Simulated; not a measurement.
Mulliken charges of C2H3ClF2Si (`C=C[Si](F)(F)Cl`) from PBE/def2-TZVPP (PBE0-D4/def2-TZVP geometry).

```tsv
atom	x (Å)	y (Å)	z (Å)	charge (e)
C1	-0.952	-1.239	-0.130	-0.166
C2	-0.274	-0.226	-0.665	-0.193
Si3	0.814	0.847	0.338	0.750
F4	0.817	0.356	1.841	-0.251
F5	2.309	0.797	-0.171	-0.252
Cl6	0.237	2.790	0.301	-0.197
H7	-1.601	-1.872	-0.727	0.107
H8	-0.886	-1.477	0.927	0.107
H9	-0.375	-0.022	-1.729	0.095
```

Problem. By hand: the dipole of these point charges (1 e Å = 4.8032 D).

Solution. Σ q r = (-0.314, -0.316, -0.218) e Å, of length 0.496 e Å = 2.38 D.

Problem. How does the dipole of the full density compare? (Estimate.)

Solution. The program gave: (-0.327, -0.275, -0.219) e Å, 2.31 D; the point charges give 1.03 times that, at 5° from its direction.

Point charges leave out the atoms' own dipoles, such as those of lone pairs, and Mulliken's split depends on the basis, so the close match here is no proof of good charges.

Wall times of runs on this molecule (9 atoms): PBE0-D4/def2-TZVPP single point, 3.3 s; PBE0-D4/def2-TZVP relaxation, 34 s; PBE0-D4/def2-TZVP vibrational analysis, 2.5 min. They ran on 4 threads (processor not recorded). The program was a development build.
